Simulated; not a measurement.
The numbers below are computed, except where a source is named.
P+, 14 electrons, occupied as [Ne] 3s1.75 3p2 3d0.25 (fractional occupations, a model configuration).

Level of theory: non-relativistic Kohn-Sham, TASK exchange with Perdew-Wang LDA correlation, spin-polarised, spherical densities, point nucleus; open shells are filled with parallel spins first; meta-GGA in the generalised Kohn-Sham scheme (a radial shooting solver on a logarithmic mesh with Libxc functionals).

Energy parts (hartree):
total: -340.57489
kinetic: 339.84319
electron-nucleus: -804.86857
Hartree: 147.14274
exchange-correlation: -22.69224

Orbitals (lengths in bohr, moments of r in powers of bohr):
orbital  occ.  eigenvalue (hartree)    <r^2>
1s up       1             -77.32842  0.01463
1s down     1             -77.31274  0.01462
2s up       1              -7.01377   0.3229
2s down     1              -7.00353   0.3218
2p up       3              -5.16645   0.2939
2p down     3              -5.14743   0.2915
3s up       1              -0.97175    3.879
3s down  0.75              -0.80273    4.159
3p up       2              -0.60782    5.005
3d up    0.25              -0.13011    14.26

The highest occupied level is 3d up at -3.540 eV. Spin moment in Bohr magnetons: 2.5. Summed over all electrons, <r^2> = 23.00 bohr^2, which gives a Langevin (diamagnetic) susceptibility term of -18.2 x 10^-6 cm^3/mol.

Empty levels of this run are not shown, since the potential may be unsettled where no density lies.

The calculation behind this took 0.08 s of wall time on one thread (processor not recorded).
